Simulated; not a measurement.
`C=C(C)C(=O)OC` + `BC` → `C=C(C)BC` + `COC=O`  (formal exchange of groups at a C–C bond)

Isolated molecules relaxed with PBE0-D4/def2-TZVP; ΔE leaves out vibrations. CBS: MP2 limit from def2 TZ/QZ plus the TZ coupled-cluster correction, frozen cores. This one scheme is used for every species. DFT in def2-TZVPP. One conformer a species, not always the lowest.

```json
{"level": "r2SCAN-D4", "ΔE (eV)": "-0.26"}
{"level": "B2PLYP", "ΔE (eV)": "-0.30"}
{"level": "HF/def2-TZVPP", "ΔE (eV)": "-0.25"}
{"level": "CCSD/def2-TZVPP", "ΔE (eV)": "-0.28"}
```

Problem. What does CCSD(T)/CBS give? (Best estimate.)

Solution. The calculation gave: -0.29 eV. The listed levels differ from it by 0.03, -0.01, 0.04, 0.01 eV.

Largest T1 diagnostic among the species: 0.015.

CCSD(T)/CBS has its own doubt, a few kJ/mol and more with outer-core shells, so smaller differences from it don't rank the levels.

Wall-clock times of runs on species here: PBE0-D4/def2-TZVP vibrational analysis (2 runs), 38 to 68 s each. They ran on 2 threads (processor not recorded). Development build of the program.
